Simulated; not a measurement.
A set of 12 reactions (isomerisation), with CCSD(T)/CBS values in kJ/mol:

| reaction | ΔE |
| --- | --- |
| `N/C(F)=C\O` → `FC1NCO1` | 38.9 |
| `O=C1CSC1` → `C#CSCO` | 142.0 |
| `ClC1(Br)C[SiH2]1` → `C=C[SiH](Cl)Br` | -362.5 |
| `CC(F)C(F)(F)CF` → `FCCC(F)(F)CF` | 12.2 |
| `C=C(F)B[SiH3]` → `B[Si@@H]1C[C@H]1F` | 77.2 |
| `[SiH3]NCS` → `C[SiH](N)S` | -201.6 |
| `CCCN` → `CCNC` | 26.3 |
| `N=[C]([AlH2])[SiH3]` → `[SiH3][N]1[CH2][AlH]1` | -89.6 |
| `[SiH3]B1C[SiH]1[SiH3]` → `C[SiH2][SiH]1B[SiH2]1` | -31.0 |
| `C=C1CO1` → `OC1C=C1` | 43.4 |
| `NBO[SiH2]F` → `N[SiH2]OBF` | 56.4 |
| `N[SiH]1NC[SiH2]1` → `[SiH3][SiH]1NCN1` | 91.0 |

Gas-phase electronic energies from the program, PBE0-D4/def2-TZVP geometries. CCSD(T)/CBS adds triple-zeta CCSD(T) − MP2 to the extrapolated MP2 energy (def2 sets, frozen cores). Functionals use def2-TZVPP. B3LYP here is the variant with VWN-RPA as its local correlation; programs differ in this. For Br outer-core shells are correlated without core-valence functions, which leaves a few kJ/mol of doubt a bond. Scalar relativity is left out up to krypton. One conformer a species, not always the lowest.

Problem. Give the mean, mean absolute and largest difference (level minus CCSD(T)/CBS, kJ/mol) for: r2SCAN-D4, PBE0-D4, B3LYP-D4, ωB97X-V, ωB97M-V, PBE, r2SCAN, HF/def2-TZVPP, MP2/def2-TZVPP, CCSD(T)/def2-TZVPP, HF/def2-QZVPP, MP2/def2-QZVPP, HF/CBS(def2), MP2/CBS(def2). (An estimate is asked.)

Solution. Computed: 
| level | mean | mean absolute | largest |
| --- | --- | --- | --- |
| r2SCAN-D4 | 1.0 | 6.4 | 15.7 |
| PBE0-D4 | 1.4 | 7.3 | 24.4 |
| B3LYP-D4 | 3.8 | 5.1 | 13.1 |
| ωB97X-V | 2.7 | 7.8 | 24.9 |
| ωB97M-V | 1.4 | 3.2 | 12.4 |
| PBE | 3.9 | 9.2 | 28.6 |
| r2SCAN | 1.0 | 6.3 | 15.7 |
| HF/def2-TZVPP | 1.3 | 16.9 | -51.8 |
| MP2/def2-TZVPP | -1.9 | 3.6 | -14.4 |
| CCSD(T)/def2-TZVPP | 1.4 | 3.3 | 6.0 |
| HF/def2-QZVPP | 1.2 | 16.7 | -51.7 |
| MP2/def2-QZVPP | -2.8 | 4.6 | -17.5 |
| HF/CBS(def2) | 1.2 | 16.7 | -51.7 |
| MP2/CBS(def2) | -3.3 | 5.3 | -18.8 |

The largest T1 diagnostic in the set is 0.017, for `B[Si@@H]1C[C@H]1F` (customary mark 0.02).

CCSD(T)/CBS is a level of theory with its own doubt, and the functionals carry their triple-zeta basis error, so these figures describe this set and don't rank the functionals.

Wall times of runs on species here (8 to 14 atoms): PBE0-D4/def2-TZVPP single point (24 runs), 1 to 12 s each on 2 to 4 threads, plus one NVIDIA H100 GPU for 2 of the runs; wB97X-V/def2-TZVPP single point (24 runs), 2.5 to 25 s each on 2 to 4 threads, plus one NVIDIA H100 GPU for 2 of the runs; MP2/def2-QZVPP single point (24 runs), 8.5 to 41 s each on 2 to 4 threads, plus one NVIDIA H100 GPU for 2 of the runs; PBE0-D4/def2-TZVP vibrational analysis (13 runs), 52 s to 4 min each on 2 to 4 threads, plus one NVIDIA H100 GPU for one of the runs. They ran on various AMD EPYC, Arm Neoverse and Intel Xeon processors (where recorded). Some hosts and some GPUs were shared, so the times are rough. The program was a development build.
